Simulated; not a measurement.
A nudged elastic band was laid between two geometries of CH7SSbSi (11 atoms, charge 0, multiplicity 1).

The calculation used RKS PBE0-D4/def2-SVP.

```json
{
 "movable images": "5",
 "climbing image": "yes",
 "spring": "5.0 eV/Å²",
 "optimiser": "quadratic models (default)",
 "start path": "through a guess of the saddle point",
 "force threshold": "0.05 eV/Å",
 "iteration limit": "60",
 "end points": "relaxed"
}
```

First end point:

```xyz
11
Properties=species:S:1:pos:R:3
C -0.688 2.103 0.359
Si -0.699 0.293 -0.117
S 1.298 -0.447 0.192
Sb 0.924 -2.773 -0.510
H -0.390 2.225 1.411
H 0.020 2.664 -0.270
H -1.690 2.540 0.228
H -1.108 0.118 -1.546
H -1.675 -0.472 0.722
H 2.422 -2.866 -1.346
H 1.651 -3.441 0.897
```

Last end point:

```xyz
11
Properties=species:S:1:pos:R:3
C -0.581 1.829 0.538
Si -0.617 0.142 -0.273
S 1.354 -0.819 -0.051
Sb 0.595 -3.226 -0.601
H -0.410 1.751 1.622
H 0.204 2.465 0.102
H -1.551 2.330 0.386
H -0.766 0.211 -1.748
H -1.621 -0.756 0.359
H 1.987 -3.280 -1.612
H 1.471 -0.705 1.300
```

Question: What changes between the two ends?

Answer: Bonds broken: Sb4–H11. Bonds formed: S3–H11.

Question: Give the energies along the band, and the barrier.

Answer: The forces met the threshold. The highest image is number 4 of 0 to 6, 40.7 kcal/mol above the first end and 7.5 kcal/mol above the last; the last end lies 33.1 kcal/mol above the first. A vibrational analysis at the climbing image gives one clearly imaginary mode, 442i cm⁻¹: a first-order saddle point. The orbitals stay closed-shell, which can raise the energy where a bond breaks towards radicals; this wasn't checked here.

```tsv
image	path coordinate (Å)	energy (kcal/mol)	Sb4–H11 (Å)	S3–H11 (Å)
0	0.00	0.0	1.72	3.10
1	0.82	0.3	1.72	3.11
2	1.64	1.4	1.72	3.02
3	2.46	19.5	1.73	2.27
4	3.28	40.7	2.32	1.41
5	3.98	35.4	3.07	1.35
6	4.69	33.1	3.28	1.36
```

Question: What is the geometry of the highest image?

Answer: 
```xyz
11
Properties=species:S:1:pos:R:3:forces:R:3
C -0.644 1.923 0.510 0.02 0.00 0.00
Si -0.605 0.230 -0.275 -0.01 0.00 0.00
S 1.446 -0.541 -0.231 0.00 0.00 0.00
Sb 0.651 -3.117 -0.599 0.00 0.00 0.00
H -0.323 1.875 1.561 0.00 0.00 0.00
H 0.021 2.617 -0.026 0.00 0.00 0.00
H -1.666 2.333 0.478 0.00 0.00 0.00
H -0.968 0.254 -1.718 0.00 0.00 0.00
H -1.434 -0.761 0.473 0.00 0.00 0.00
H 2.292 -3.440 -1.003 0.00 0.00 0.00
H 1.295 -1.430 0.851 0.00 0.00 0.00
```

Question: What are the harmonic wavenumbers there?

Answer: 442i, 54, 64, 155, 166, 182, 251, 461, 474, 524, 620, 690, 742, 819, 880, 887, 920, 1267, 1423, 1426, 1939, 2148, 2239, 2270, 3061, 3168, 3177 cm⁻¹.

The band took 18 iterations and about 9 core-minutes.

Run time: 4.5 min on 2 threads of Arm Neoverse V2 (shared host), peak memory 0.28 GiB.
